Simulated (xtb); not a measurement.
xtb input:

```bash
xtb mol.xyz --gfn 1 --sp --chrg 1 --uhf 0
```
mol.xyz:
```
4

H     -0.00000000    -0.00000000    -1.88531576
B     -0.00000000    -0.00000000    -0.71513832
O      0.00000000     0.00000000     0.49908626
H      0.00000000     0.00000000     1.46831730
```

### Question
Predict the final energy.

### Answer
-6.68591 Eh (GFN1-xTB).

It need not be the lowest isomer of its formula.
